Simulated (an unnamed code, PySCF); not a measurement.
Stretching the C3–H4 bond in CH4Sn (SMILES [CH3][SnH]) (multiplicity 1 held, fragments rigid). Energies count from the point at 1.093 Å.
Geometry at that point (charge 0, multiplicity 1):
```xyz
6

Sn     0.010     0.251     0.245
H     -0.346     1.413    -1.065
C     -0.013    -1.456    -1.158
H      0.737    -1.294    -1.936
H     -0.987    -1.503    -1.653
H      0.184    -2.403    -0.657
```

R- and RO- levels are restricted; in cc, def2 and unpolarised 6-31G sets they are followed outwards from rest. U- levels take the lowest unrestricted solution at each point, which mixes spins at long bonds. Active spaces are followed from a long bond inwards. Of the coupled-cluster curves, this one ends over 12 kcal/mol above U-CCSD(T), on another limit or by the restricted method's failure: R-CCSD/def2-TZVPP. Levels need not reach the same state.

Cores are frozen in the correlated methods. Filled d and f shells under p-block atoms count as core. Rows in LANL2DZ carry no dispersion term and start afresh at each structure. LANL2DZ brings its own core potentials from Na on.

Programs: unnamed code; PySCF for LANL2DZ rows.  In def2 rows elements past Kr take small-core potentials, without spin–orbit coupling.

Energies in eV.

| R (Å) | U-PBE/def2-TZVPP | U-r2SCAN/def2-TZVPP | R-B3LYP/LANL2DZ | R-SCS-MP2/def2-TZVPP | R-CCSD/def2-TZVPP | FIC-MRCISD+Q on CASSCF(2,2)/def2-TZVPP |
|---|---|---|---|---|---|---|
| 0.874 | 1.28 | 1.23 | 1.34 | 1.23 | 1.23 | 1.24 |
| 0.984 | 0.27 | 0.24 | 0.28 | 0.24 | 0.24 | 0.24 |
| 1.093 | 0.00 | 0.00 | 0.00 | 0.00 | 0.00 | 0.00 |
| 1.202 | 0.13 | 0.16 | 0.14 | 0.17 | 0.16 | 0.16 |
| 1.312 | 0.47 | 0.52 | 0.50 | 0.54 | 0.54 | 0.52 |
| 1.476 | 1.15 | 1.23 | 1.20 | 1.28 | 1.25 | 1.22 |
| 1.640 | 1.86 | 1.97 | 1.96 | 2.05 | 2.00 | 1.95 |
| 1.913 | 2.93 | 3.09 | 3.10 | 3.23 | 3.10 | 2.99 |
| 2.186 | 3.77 | 3.81 | 4.04 | 4.19 | 3.94 | 3.74 |
| 2.514 | 4.29 | 4.21 | 4.88 | 5.05 | 4.61 | 4.29 |
| 2.951 | 4.52 | 4.44 | 5.62 | 5.78 | 5.10 | 4.61 |
| 3.498 | 4.58 | 4.54 | 6.18 | 6.18 | 5.36 | 4.74 |

Doubts at one or more of the structures used: a spin-contaminated determinant (U-PBE/def2-TZVPP, U-r2SCAN/def2-TZVPP); a restricted determinant that unrestricted orbitals would lower (R-SCS-MP2/def2-TZVPP, R-CCSD/def2-TZVPP); other coupled-cluster roots lie near (R-CCSD/def2-TZVPP); T1 above 0.05 (R-CCSD/def2-TZVPP).
